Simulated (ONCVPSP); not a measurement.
# Rn: one change to an ONCV potential, before and after

radon (Rn), optimised norm-conserving Vanderbilt (ONCV), made with ONCVPSP 4.0.1 (PBE, scalar-relativistic). Core [Kr] 4d10 4f14, reference 5s2 5p6 5d10 6s2 6p6. Waves: 5s+6s: rc 1.25 bohr, ncon 4, nbas 8, qcut 7.9 1/bohr, 2 projectors; 5p+6p: rc 1.30 bohr, ncon 4, nbas 8, qcut 10.3 1/bohr, 3 projectors, debl 1.1 Ha; 5d: rc 1.65 bohr, ncon 3, nbas 8, qcut 11.6 1/bohr, 3 projectors, debl 0.4 Ha. Local part: polynomial inside 0.80 bohr (lpopt 5, dvloc0 0 Ha). Core correction: Teter function, fcfact 5.25, rcfact 1.2.

In the d channel the program set the typed energies aside and used -1.700, 0.250, 0.650 Ha.

All-electron outer shells of the reference configuration (PBE, scalar-relativistic, ld1.x):

| shell | level (eV) | outermost node (bohr) | outermost maximum (bohr) |
| --- | --- | --- | --- |
| 4d | -519.33 | 0.18 | 0.36 |
| 4f | -216.66 | – | 0.32 |
| 5s | -201.65 | 0.42 | 0.72 |
| 5p | -127.78 | 0.45 | 0.81 |
| 5d | -46.27 | 0.48 | 0.94 |
| 6s | -21.88 | 0.90 | 1.64 |
| 6p | -7.71 | 1.04 | 2.06 |

Change: s: rc 1.16.

Cutoffs: the cutoffs (Ha) at which the residual kinetic energy of the hardest occupied pseudo-wave falls to 1 and 0.1 mHa per electron; they do not see the model core or the augmentation charge, which bear on the density cutoff. Errors are all-electron minus pseudo energies relative to the spin-unpolarised reference configuration.

Q: How do hardness, ghosts and transferability respond?

A: The potential gets harder (39 Ha and 123 Ha → 69 Ha and 143 Ha); both files keep a bound ghost (s); the errors of the 4 common tests hardly move. A smaller radius makes the pseudo-wave follow the all-electron one further in, where it bends more sharply, so more plane waves are needed.

```csv
quantity,base,changed
"cutoff, loose",39 Ha,69 Ha
"cutoff, tight",123 Ha,143 Ha
loose cutoff by channel,"s 34 Ha, p 39 Ha, d 33 Ha","s 69 Ha, p 39 Ha, d 33 Ha"
bound ghosts,s,s
GHOST(+) flags under 300 eV,none,none
"error for 5s2 5p6 5d10 6s2 6p5, meV [ΔE 11.75 eV]",-5.3,-5.3
"error for 5s2 5p6 5d10 6s2 6p4, meV [ΔE 32.13 eV]",-15,-15
"error for 5s2 5p6 5d10 6s2 6p3, meV [ΔE 61.84 eV]",-31,-31
"error for 5s2 5p6 5d10 6s2 6p5.5, meV [ΔE 4.85 eV]",-2.1,-2.1
p: phases at 1.32 bohr within 0.05 rad from the reference energy up to (Ha; the scan ends near 5),to the end of the scan,to the end of the scan
d: phases at 1.67 bohr within 0.05 rad from the reference energy up to (Ha; the scan ends near 5),to the end of the scan,to the end of the scan
"rms error of d²Exc/dni dnj with the model core, mHa",0.45,0.41
```

 A true bound ghost makes a file unfit for plane-wave use even where its test errors are small: the radial tests pick states by their node count and pass the ghost by.

Timing: of two timed runs behind this, the shorter took 7.8 s of wall time and the longer 8.3 s, on one thread (processor not recorded).
